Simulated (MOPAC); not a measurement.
MOPAC input (PM7):

```
PM7 FORCE THERMO(298,298) PRECISE LET GEO-OK AUX(PRECISION=9) THREADS=1
CdSe

Cd    0.00000000 1    0.00000000 1   -0.93527579 1
Se    0.00000000 1    0.00000000 1    1.34369520 1
```

From the last part of the output:

```
    Se    2   3.462769   3.462754

          HEAT OF FORMATION =      49.412446 KCALS/MOLE

          ZERO POINT ENERGY       0.509 KCAL/MOL

           NORMAL COORDINATE ANALYSIS (Total motion = 1 Angstrom)

   Root No.       1

                 1 Sig

                 356.0

           1   -0.4126
           2   -0.0000
           3    0.0000
           4    0.5874
           5   -0.0000
           6   -0.0000

           MASS-WEIGHTED COORDINATE ANALYSIS (NORMAL COORDINATES)

   Root No.       1

                 1 Sig

                 356.0

           1   -0.6423
           2   -0.0000
           3    0.0000
           4    0.7664
           5   -0.0000
           6   -0.0000

          DESCRIPTION OF VIBRATIONS

 VIBRATION          1    1Sig        ATOM PAIR     ENERGY CONTRIBUTION    RADIAL
 FREQUENCY           355.97         Cd1 -- Se2        +100.0% (100.0%)    100.0%
 TRANSITION DIPOLE   3.3922
 TRAVEL (Ang.)       0.0639
 REDUCED MASS       46.3808
 EFFECTIVE MASS     92.0476
 FORCE CONSTANT      3.4628

      SYMMETRY NUMBER FOR POINT-GROUP C*v =  1

          SYSTEM IS A GROUND STATE

 CdSe

          MOLECULE IS LINEAR

          THERE ARE  1 GENUINE VIBRATIONS IN THIS SYSTEM
          THIS THERMODYNAMICS CALCULATION IS LIMITED TO
          MOLECULES WHICH HAVE NO INTERNAL ROTATIONS

                    CALCULATED THERMODYNAMIC PROPERTIES
                                          *
   TEMP. (K)   PARTITION FUNCTION   H.O.F.    ENTHALPY  HEAT CAPACITY ENTROPY
                                   KCAL/MOL   CAL/MOLE    CAL/K/MOL  CAL/K/MOL

 298.00  VIB.     0.1218D+01                   222.3606     1.5626     1.1389
         ROT.     0.2960D+04                   592.1869     1.9872    17.8706
         INT.     0.3606D+04                   814.5475     3.5498    19.0094
         TRA.     0.2559D+28                  1480.4672     4.9680    41.6504
         TOT.                       49.412    2295.0147     8.5178    60.6599

   *: NOTE: HEATS OF FORMATION ARE RELATIVE TO THE
            ELEMENTS IN THEIR STANDARD STATE AT 298K
              (=  Standard Enthalpy of Formation).

            Hvib:  Zero-point energy is not included.
                   frequencies of less than zero cm-1 are not included.
            Hrot = (3/2)RT
            Htra = (3/2)RT + pV = (5/2)RT

            Heat capacity is Cp, not Cv

          For more information, see: HTTP://OpenMOPAC.net/Manual/thermochemistry.html

           FORCE CONSTANT IN CARTESIAN COORDINATES (Millidynes/A)

    ATOM   CHEMICAL       X               Y               Z
   NUMBER   SYMBOL  FORCE CONSTANT  FORCE CONSTANT  FORCE CONSTANT

      1      Cd        3.462769        0.000387        0.000387
      2      Se        3.462769        0.000387        0.000387

 **********************
 *                    *
 * JOB ENDED NORMALLY *
 *                    *
 **********************

 == MOPAC DONE ==
```
